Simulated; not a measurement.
Nudged elastic band run: CH$_{5}$Cl$_{2}$Ga

input.yaml

```yaml
crystal:
  periodic: [false, false, false]
  atoms:
    - { symbol: Ga, position_ang: [0.012731, -0.441422, 0.023003] }
    - { symbol: Cl, position_ang: [-0.058531, -0.900258, 2.129837] }
    - { symbol: C, position_ang: [1.686744, -0.078853, -0.929307] }
    - { symbol: H, position_ang: [2.119505, -1.022801, -1.26827] }
    - { symbol: H, position_ang: [1.509242, 0.547461, -1.803019] }
    - { symbol: H, position_ang: [2.407261, 0.407523, -0.271759] }
    - { symbol: Cl, position_ang: [-1.907108, -0.476912, -0.957043] }
    - { symbol: H, position_ang: [-0.192769, 2.773653, 0.757267] }
    - { symbol: H, position_ang: [-0.128374, 2.44771, 1.426892] }
basis:
  gaussian: { orbitals: def2-SVP }
hamiltonian:
  xc: hf
neb:
  order_check: false
  images: 1
  f_tol: 0.05
  max_iterations: 60
  climbing: true
  final_atoms:
    - { symbol: Ga, position_ang: [0.15493845, 1.08012386, -0.46352883] }
    - { symbol: Cl, position_ang: [0.14413508, 0.21689295, 2.54888496] }
    - { symbol: C, position_ang: [1.74004641, 0.05237439, -1.02453419] }
    - { symbol: H, position_ang: [1.57836197, -1.019129, -0.90172379] }
    - { symbol: H, position_ang: [1.94749814, 0.24437721, -2.08111511] }
    - { symbol: H, position_ang: [2.62426715, 0.34500809, -0.45488514] }
    - { symbol: Cl, position_ang: [-1.76860742, 0.00415705, -0.54919892] }
    - { symbol: H, position_ang: [0.00969294, 2.60641977, -0.16336459] }
    - { symbol: H, position_ang: [-0.98163171, -0.27412333, 2.1970666] }
  initial_path:
    images:
      - { positions_ang: [[0.012731, -0.441422, 0.023003], [-0.058531, -0.900258, 2.129837], [1.686744, -0.078853, -0.929307], [2.119505, -1.022801, -1.26827], [1.509242, 0.547461, -1.803019], [2.407261, 0.407523, -0.271759], [-1.907108, -0.476912, -0.957043], [-0.192769, 2.773653, 0.757267], [-0.128374, 2.44771, 1.426892]] }
      - { positions_ang: [[0.00146456, -0.00283217, -0.00145455], [-0.00343653, -0.00504851, 2.58853986], [1.71801715, 0.00580748, -0.98820104], [2.05269138, -1.03873782, -1.15866195], [1.58105892, 0.51401811, -1.96542742], [2.48394169, 0.5468923, -0.39448736], [-1.93619254, -0.01068919, -1.12513035], [-0.24154559, 1.75468144, 0.58929083], [-0.20729804, 1.49200936, 1.56313296]] }
      - { positions_ang: [[0.15493845, 1.08012386, -0.46352883], [0.14413508, 0.21689295, 2.54888496], [1.74004641, 0.05237439, -1.02453419], [1.57836197, -1.019129, -0.90172379], [1.94749814, 0.24437721, -2.08111511], [2.62426715, 0.34500809, -0.45488514], [-1.76860742, 0.00415705, -0.54919892], [0.00969294, 2.60641977, -0.16336459], [-0.98163171, -0.27412333, 2.1970666]] }
```

Launched with:

```bash
$ dft run input.yaml --threads 2 --pin off --max-ram 3072MiB --backend cpu --events-out ev --progress --plain --runs-dir out
```

Output, in part (warnings, iteration lines, the closing report on the highest movable image, with atoms numbered from 0):

```
NEB end point (image 0): max|allowed force component| = 2.258e-2 eV/Å (the criterion of neb.relax_end_points is 1.000e-2)
NEB end point (image 2): max|allowed force component| = 2.180e-2 eV/Å (the criterion of neb.relax_end_points is 1.000e-2)
NEB iter   1: max|band force component| = 3.871e0 eV/Å  barrier→ = 2.2729 eV  barrier← = 1.4438 eV  Δτ_max = 0.1856 Å  (94 SCF iters)
NEB iter   2: max|band force component| = 3.554e0 eV/Å  barrier→ = 2.0787 eV  barrier← = 1.2496 eV  Δτ_max = 0.2000 Å  (32 SCF iters)
NEB iter   3: max|band force component| = 2.385e0 eV/Å  barrier→ = 2.0510 eV  barrier← = 1.2218 eV  Δτ_max = 0.2000 Å  (31 SCF iters)
NEB iter   4: max|band force component| = 8.246e-1 eV/Å  barrier→ = 2.0513 eV  barrier← = 1.2222 eV  Δτ_max = 0.2000 Å  (31 SCF iters)
NEB iter   5: max|band force component| = 2.119e0 eV/Å  barrier→ = 2.0446 eV  barrier← = 1.2155 eV  CI = image 1  Δτ_max = 0.2000 Å  (31 SCF iters)
NEB iter   6: max|band force component| = 1.397e0 eV/Å  barrier→ = 1.8651 eV  barrier← = 1.0359 eV  CI = image 1  Δτ_max = 0.2000 Å  (33 SCF iters)
NEB iter   7: max|band force component| = 6.156e-1 eV/Å  barrier→ = 1.9390 eV  barrier← = 1.1098 eV  CI = image 1  Δτ_max = 0.0781 Å  (33 SCF iters)
NEB iter   8: max|band force component| = 2.944e-1 eV/Å  barrier→ = 1.9048 eV  barrier← = 1.0756 eV  CI = image 1  Δτ_max = 0.0368 Å  (32 SCF iters)
NEB iter   9: max|band force component| = 1.091e-1 eV/Å  barrier→ = 1.9013 eV  barrier← = 1.0722 eV  CI = image 1  Δτ_max = 0.0144 Å  (34 SCF iters)
NEB iter  10: max|band force component| = 1.630e-1 eV/Å  barrier→ = 1.8986 eV  barrier← = 1.0695 eV  CI = image 1  Δτ_max = 0.0072 Å  (35 SCF iters)
NEB iter  11: max|band force component| = 1.266e-1 eV/Å  barrier→ = 1.8979 eV  barrier← = 1.0687 eV  CI = image 1  Δτ_max = 0.0022 Å  (27 SCF iters)
NEB iter  12: max|band force component| = 1.228e-1 eV/Å  barrier→ = 1.8974 eV  barrier← = 1.0682 eV  CI = image 1  Δτ_max = 0.0011 Å  (25 SCF iters)
NEB iter  13: max|band force component| = 1.181e-1 eV/Å  barrier→ = 1.8970 eV  barrier← = 1.0679 eV  CI = image 1  Δτ_max = 0.0022 Å  (22 SCF iters)
NEB iter  14: max|band force component| = 1.124e-1 eV/Å  barrier→ = 1.8965 eV  barrier← = 1.0673 eV  CI = image 1  Δτ_max = 0.0045 Å  (26 SCF iters)
NEB iter  15: max|band force component| = 1.071e-1 eV/Å  barrier→ = 1.8953 eV  barrier← = 1.0662 eV  CI = image 1  Δτ_max = 0.0089 Å  (27 SCF iters)
NEB iter  16: max|band force component| = 1.013e-1 eV/Å  barrier→ = 1.8935 eV  barrier← = 1.0643 eV  CI = image 1  Δτ_max = 0.0179 Å  (27 SCF iters)
NEB iter  17: max|band force component| = 6.073e-2 eV/Å  barrier→ = 1.8919 eV  barrier← = 1.0628 eV  CI = image 1  Δτ_max = 0.0358 Å  (35 SCF iters)
NEB iter  18: max|band force component| = 6.252e-2 eV/Å  barrier→ = 1.8896 eV  barrier← = 1.0605 eV  CI = image 1  Δτ_max = 0.0179 Å  (35 SCF iters)
NEB iter  19: max|band force component| = 1.121e-2 eV/Å  barrier→ = 1.8888 eV  barrier← = 1.0596 eV  CI = image 1  Δτ_max = 0.0000 Å  (69 SCF iters)
Total energy: -78436.57696277 eV, -2882.4910371605 hartree
Atom 0 at    -0.035766     0.420441    -0.171082 Å, force     0.008109     0.006932    -0.012499 eV/Å
Atom 1 at     0.006478    -0.059157     2.307144 Å, force    -0.009390     0.001714     0.003654 eV/Å
Atom 2 at     1.716699     0.047463    -0.962795 Å, force     0.001355    -0.005695     0.000813 eV/Å
Atom 3 at     1.884400    -1.030243    -0.987440 Å, force     0.004454    -0.004261    -0.004409 eV/Å
Atom 4 at     1.759020     0.425488    -1.985375 Å, force    -0.001813     0.003264    -0.005085 eV/Å
Atom 5 at     2.512810     0.512206    -0.381145 Å, force     0.000609     0.000105     0.003371 eV/Å
Atom 6 at    -1.949064    -0.217394    -0.940211 Å, force    -0.001535    -0.001192     0.004719 eV/Å
Atom 7 at    -0.257333     1.894925     0.672005 Å, force    -0.010299    -0.001478    -0.004002 eV/Å
Atom 8 at    -0.188543     1.262371     1.556499 Å, force     0.008509     0.000611     0.013439 eV/Å
Dipole moment:     0.469575     0.279437    -0.189194 e Å
```

The run converged. Neighbouring images differ by up to 1.9 eV, so the band resolves the path poorly. Another band between the same ends (9 images) ends at a top of the same energy, where a vibrational analysis finds 1 clearly imaginary mode. So few images can step over the top or miss a turn of the path. The orbitals stay closed-shell, which can raise the energy where a bond breaks towards radicals; this wasn't checked here.

Final band (atoms are numbered from 1 in the order of the input):

| image | path coordinate (Å) | energy (eV) | Ga1–Cl2 (Å) | H8–H9 (Å) | Ga1–H8 (Å) |
| --- | --- | --- | --- | --- | --- |
| 0 | 0.00 | 0.00 | 2.16 | 0.75 | 3.30 |
| 1 | 2.02 | 1.89 | 2.52 | 1.09 | 1.71 |
| 2 | 4.43 | 0.83 | 3.13 | 3.85 | 1.56 |

The run took 22 s on 2 threads of Intel(R) Xeon(R) 6975P-C (Granite Rapids) (shared host), peak memory 0.27 GiB.
